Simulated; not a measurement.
An input meant for [Se4]2+ (Se4²⁺) (charge 2, singlet).

```yaml
crystal:
  periodic: [false, false, false]
  atoms:
    - {symbol: Se, position_ang: [-1.041099, -0.681615, 1.075790]}
    - {symbol: Se, position_ang: [0.807893, 0.724780, 1.240992]}
    - {symbol: Se, position_ang: [1.040984, 0.681696, -1.075744]}
    - {symbol: Se, position_ang: [-0.807779, -0.724850, -1.241038]}
basis:
  gaussian: {orbitals: def2-TZVP}
total_charge: 5
magnetization: {spin_polarized: true, initial_magnetization: 1}
hamiltonian: {xc: {name: B3LYP5}}
scf: {omitted_lower_state_checks: [starts]}
output: {forces: true}
```

```sh
$ dft run in.yaml --threads 2 --pin off --events-out ev --progress --plain --max-ram 4352MiB
```

Output, abridged:

```
Functional definition: B3LYP5
1324 factors; integrals over basis functions are off by at most 4.9e-4 eV
mean field evaluation 1: about -261280.0431 eV, gradient 3.9e1 eV
mean field evaluation 2: about -261274.3418 eV, gradient 5.0e1 eV
mean field evaluation 4: about -261287.6715 eV, gradient 2.0e0 eV
mean field evaluation 8: about -261287.8546 eV, gradient 1.9e-1 eV
mean field evaluation 16: about -261287.8622 eV, gradient 3.6e-2 eV
mean field evaluation 32: about -261287.8626 eV, gradient 2.2e-5 eV
mean field -261287.86256681 eV, -9602.1518420561 hartree, gradient 8.7e-6 eV, S^2 0.793920; 0 other end points of the search recorded, 0 dependent functions left out
reference -261287.86280869 eV, -9602.1518509448 hartree; 66, 65 occupied and 126, 127 virtual orbitals, 1324 factors
Total energy: -261287.86280869 eV, -9602.1518509448 hartree
Atom 0 at    -1.041099    -0.681615     1.075790 Å, force    -3.253076    -2.129432     3.360598 eV/Å
Atom 1 at     0.807893     0.724780     1.240992 Å, force     2.293706     2.057271     3.523703 eV/Å
Atom 2 at     1.040984     0.681696    -1.075744 Å, force     3.253121     2.130792    -3.361762 eV/Å
Atom 3 at    -0.807779    -0.724850    -1.241038 Å, force    -2.293752    -2.058631    -3.522539 eV/Å
Dipole moment:    -0.000072    -0.000042     0.000040 e Å
Checks for a lower state left out: starts
```

Something in this input is off. What?

The charge is far from what the species holds (5 typed, 2 meant). The run converged. The result belongs to that input, not to the species as meant.

A run of the calculation behind this (4 atoms in its input) took 47 s on 2 threads of Intel Xeon Platinum 8259CL. The host was shared with other jobs. The program was a development build.
